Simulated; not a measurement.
Values are calculated unless marked as measured or tabulated.
Polarisability of the iron ion Fe6+, [Ar] 3d2, at imaginary frequency. Code: a radial shooting solver on a logarithmic mesh with Libxc functionals. Model: scalar-relativistic Kohn-Sham, PBE, spin-polarised, spherical densities, finite nucleus; open shells are filled with parallel spins first; Fermi nuclear charge, rms radius 3.7377 fm. Response by self-consistent Sternheimer equations with the Hartree and adiabatic LDA kernel, the relativistic mass of each level held fixed and spin-orbit coupling left out.

w (hartree),alpha1(iw) (bohr^3)
0.00266,0.6733
0.0143,0.6733
0.0360,0.6732
0.0697,0.6729
0.118,0.6721
0.186,0.6703
0.280,0.6664
0.413,0.6586
0.605,0.6427
0.892,0.6109
1.35,0.5492
2.12,0.4401
3.59,0.2834
6.94,0.1269
17.5,0.03160

Static values: alpha1 = 0.6733 bohr^3 (0.09978 angstrom^3; uncoupled 0.9617). C6 = 1.044, triple-dipole C9 = 0.5068 atomic units. One-pole (London) frequency 4 C6 / (3 alpha1^2) = 3.072 hartree, against 4.107 for minus the highest occupied eigenvalue.

Time and hardware: the calculation behind this took 1.1 s (wall time) on one thread (processor not recorded).
